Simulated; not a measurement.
Breaking the O4–H5 bond in BH3O (SMILES BO) (multiplicity 1 held, fragments rigid). Energies count from the point at 0.963 Å.
Geometry at that point (charge 0, multiplicity 1):
```json
[
 {"atom": "B", "x (Å)": "-0.4484", "y (Å)": "-0.5534", "z (Å)": "0.0610"},
 {"atom": "H", "x (Å)": "-0.3382", "y (Å)": "-1.3375", "z (Å)": "0.9518"},
 {"atom": "H", "x (Å)": "-1.3024", "y (Å)": "-0.6419", "z (Å)": "-0.7734"},
 {"atom": "O", "x (Å)": "0.4452", "y (Å)": "0.4596", "z (Å)": "0.0279"},
 {"atom": "H", "x (Å)": "0.3210", "y (Å)": "1.0699", "z (Å)": "-0.7069"}
]
```

R- and RO- levels are restricted; in cc, def2 and unpolarised 6-31G sets they are followed outwards from rest. Active spaces are followed from a long bond inwards. Curves can end on different states.

Correlated levels freeze the cores.

The values were computed with an electronic-structure code (Gaussian basis) for Hartree–Fock, density functionals and correlated methods. Values without a source in brackets are computed.

R-PBE/cc-pVTZ gives 130.33 kcal/mol for the energy at R = 3.082 Å.

Question: Predict the shift from PBE, with its sign, for: R-r2SCAN/cc-pVTZ, R-B3LYP/cc-pVTZ, R-wB97X-V/cc-pVTZ, R-MP2/cc-pVTZ, R-CCSD(T)/cc-pVTZ, SC-NEVPT2 on CASSCF(4,3)/cc-pVTZ, FIC-MRCISD+Q on CASSCF(4,3)/cc-pVTZ.

Answer: R-r2SCAN/cc-pVTZ 11.65; R-B3LYP/cc-pVTZ 17.22; R-wB97X-V/cc-pVTZ 43.78; R-MP2/cc-pVTZ 1.56; R-CCSD(T)/cc-pVTZ -29.82; SC-NEVPT2 on CASSCF(4,3)/cc-pVTZ -16.34; FIC-MRCISD+Q on CASSCF(4,3)/cc-pVTZ -20.67 kcal/mol. 4 of 7 lie above PBE; the widest gap is to R-wB97X-V/cc-pVTZ. At so long a bond restricted CCSD(T) breaks down and here falls below both multireference levels: its value is a failure of the method, not the bond's true energy.

Doubts at one or more of the structures used: a restricted determinant that unrestricted orbitals would lower (R-PBE/cc-pVTZ, R-r2SCAN/cc-pVTZ, R-B3LYP/cc-pVTZ, R-wB97X-V/cc-pVTZ, R-MP2/cc-pVTZ, R-CCSD(T)/cc-pVTZ); other coupled-cluster roots lie near (R-CCSD(T)/cc-pVTZ); active orbitals that take no part (SC-NEVPT2 on CASSCF(4,3)/cc-pVTZ, FIC-MRCISD+Q on CASSCF(4,3)/cc-pVTZ).

The program is a first-principles code.
